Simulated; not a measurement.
Consider the cleavage of the Si–B bond: `[SiH3]BO[SiH3]` + `BNC` → `BN(C)[SiH3]` + `BO[SiH3]`.

Computed with an electronic-structure code on PBE0-D4/def2-TZVP structures; ΔE is electronic, products minus reactants. CCSD(T)/CBS is the MP2 limit (def2-TZVPP, def2-QZVPP) plus CCSD(T) − MP2 in def2-TZVPP, frozen cores. Functionals use def2-TZVPP. Each species was taken in one conformer, which may not be the lowest.

`[SiH3]BO[SiH3]`:

```xyz
11

Si   -0.932   -1.171   -1.752
B    -0.473   -0.377    0.060
O     0.547    0.496    0.188
Si    1.163    1.305    1.502
H    -0.054   -0.691   -2.854
H    -2.346   -0.844   -2.100
H    -0.835   -2.658   -1.686
H    -1.107   -0.677    1.045
H     2.585    0.917    1.645
H     0.398    0.944    2.722
H     1.055    2.757    1.230
```

`BNC`:

Cartesian coordinates in Å:
```
B 0.145 1.164 0.779
N 0.519 0.080 0.006
C -0.354 -0.907 -0.585
H -1.018 1.339 1.009
H 0.996 1.895 1.197
H 1.497 -0.070 -0.190
H -1.385 -0.668 -0.326
H -0.268 -0.920 -1.676
H -0.131 -1.913 -0.215
```

`BN(C)[SiH3]`:

```xyz
12

B     1.068    0.222    1.227
N     0.173    0.114    0.162
C    -0.115    1.239   -0.720
Si   -0.675   -1.374   -0.202
H     1.269   -0.732    1.922
H     1.618    1.269    1.427
H     0.462    2.109   -0.407
H     0.145    1.004   -1.757
H    -1.178    1.499   -0.693
H    -2.142   -1.132   -0.144
H    -0.279   -2.414    0.773
H    -0.345   -1.803   -1.588
```

`BO[SiH3]`:

```xyz
8

B     0.843    1.295   -0.237
O    -0.277    0.564   -0.392
Si   -0.703   -0.950    0.135
H     1.770    0.852    0.390
H     0.878    2.384   -0.737
H     0.408   -1.551    0.916
H    -1.005   -1.779   -1.055
H    -1.913   -0.815    0.980
```

CCSD(T)/CBS gives -0.61 eV.

(1) Another level gave -0.58 eV. Which?
A. LDA (SPW92)/def2-TZVPP
B. MP2/def2-TZVPP
C. CAM-B3LYP-D4/def2-TZVPP
D. BLYP/def2-TZVPP

Largest T1 diagnostic among the species: 0.014.

Answers

(1) C. CAM-B3LYP-D4 -0.58, BLYP -0.44, LDA (SPW92) -0.40, MP2/def2-TZVPP -0.71 eV.

From BLYP to BHLYP (50 % exact exchange), in def2-TZVPP and without D4, ΔE moves by −0.16 eV. Leaving LDA and LC-ωPBE aside and taking each functional with its dispersion term where it has one, the values, not all of them listed here, spread over 0.25 eV, from BHLYP-D4 to PBE-D4. LDA lies −0.04 eV from PBE without D4. The D4 term adds −0.06 eV with B3LYP and −0.03 eV with PBE0; it sums over pairs of atoms, weighted by their polarisabilities, and B3LYP, whose exchange is more repulsive, gets the larger term.

B3LYP here is the variant with VWN-RPA as its local correlation; programs differ in this.

CCSD(T)/CBS has its own doubt, a few kJ/mol and more with outer-core shells, so smaller differences from it don't rank the levels.

Wall-clock times of runs on species here (8 to 12 atoms): LC-wPBE/def2-TZVPP single point (3 runs), 0.85 to 3.9 s each; PBE0-D4/def2-TZVPP single point (4 runs), 0.85 to 4.9 s each; CAM-B3LYP-D4/def2-TZVPP single point (4 runs), 0.9 to 6 s each; B3LYP-D4/def2-TZVPP single point (4 runs), 1.1 to 8 s each; PBE0-D4/def2-TZVP relaxation (4 runs), 4.7 s to 2 min each; CCSD(T)/def2-TZVPP single point (4 runs), 10 s to 11 min each. They ran on 2 to 4 threads of Arm Neoverse V2 (where recorded). Some hosts were shared, so the times are rough. The program was a development build.
